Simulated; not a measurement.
Program: an electronic-structure code. Geometries: PBE0-D4/def2-TZVP. ΔE: electronic, gas phase. CCSD(T)/CBS adds triple-zeta CCSD(T) − MP2 to the extrapolated MP2 energy (def2 sets, frozen cores). This one scheme is used for every species. DFT in def2-TZVPP. Each species was taken in one conformer, which may not be the lowest.

Consider the ligand exchange at the Si–C bond: `C[SiH2]C#N` + `BN[SiH3]` → `BN([SiH3])[SiH2]C` + `C#N`.

```
           level  ΔE (kJ/mol)
          B97M-V          2.4
         PBE0-D4          2.6
      r2SCAN0-D4          1.1
             PBE         13.3
         r2SCAN0          4.0
       CAM-B3LYP          9.2
   CCSD/def2-SVP          1.6
CCSD(T)/def2-SVP          0.7
```

Task: What does CCSD(T)/CBS give? (Best estimate.)

Result: The calculation gave: -3.0 kJ/mol. The listed levels differ from it by 5.4, 5.6, 4.1, 16.3, 7.0, 12.2, 4.6, 3.7 kJ/mol.

Task: What do rigid-rotor, harmonic-oscillator terms from PBE0-D4/def2-TZVP frequencies (298.15 K, 1 bar) make of the CCSD(T)/CBS value? (Estimate.)

Result: Computed: ΔZPE = -3.9 kJ/mol, ΔH = -5.8 kJ/mol, ΔS = -22 J/(mol·K), ΔG = +0.9 kJ/mol. Modes under 50 cm⁻¹ make the entropy rough.

Largest T1 diagnostic among the species: 0.014.

From BLYP to BHLYP (50 % exact exchange), in def2-TZVPP and without D4, ΔE moves by −8.4 kJ/mol. At CCSD(T), def2-SVP lies +3.7 kJ/mol from the extrapolated value and def2-TZVPP +0.8 kJ/mol.

CCSD(T)/CBS has its own doubt, a few kJ/mol and more with outer-core shells, so smaller differences from it don't rank the levels.

Wall times of runs on species here (3 to 15 atoms): CCSD(T)/def2-SVP single point (4 runs), 0.25 to 13 s each on 2 to 4 threads; PBE0-D4/def2-TZVP vibrational analysis (4 runs), 3.6 to 90 s each on 2 to 4 threads, plus one NVIDIA H100 GPU for one of the runs. They ran on AMD EPYC 7R13 or Arm Neoverse V2 (where recorded). Some hosts and some GPUs were shared with other jobs. The program was a development build.
